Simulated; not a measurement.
Reaction (cleavage of the Zn–Si bond): `[AlH2][SiH2][ZnH]` + NH₃ → `[NH2][ZnH]` + `[AlH2][SiH3]`

Calculated with an electronic-structure code (gas phase, PBE0-D4/def2-TZVP geometries, no zero-point term in ΔE). CCSD(T)/CBS adds triple-zeta CCSD(T) − MP2 to the extrapolated MP2 energy (def2 sets, frozen cores). This one scheme is used for every species. DFT in def2-TZVPP. Scalar relativity is left out up to krypton.

```tsv
level	ΔE (kJ/mol)
r2SCAN-D4	23.2
ωB97M-V	20.2
r2SCANh	23.8
MP2/def2-TZVPP	11.0
```

What does CCSD(T)/CBS give? (Estimate.)

Computed: +18.2 kJ/mol. The listed levels differ from it by 5.0, 2.0, 5.6, -7.2 kJ/mol.

Largest T1 diagnostic among the species: 0.016.

Leaving LDA and LC-ωPBE aside and taking each functional with its dispersion term where it has one, the values, not all of them listed here, spread over 20.1 kJ/mol, from CAM-B3LYP-D4 to HSE06-D4. LDA lies −6.2 kJ/mol from PBE without D4. At CCSD(T), def2-SVP lies +10.9 kJ/mol from the extrapolated value and def2-TZVPP −1.2 kJ/mol.

Wall times of runs on species here: PBE0-D4/def2-TZVP vibrational analysis (4 runs), 7.5 to 93 s each. They ran on 2 to 4 threads of AMD EPYC 7R13 or virtual AMD Turin (where recorded). Some shared hosts; development build.
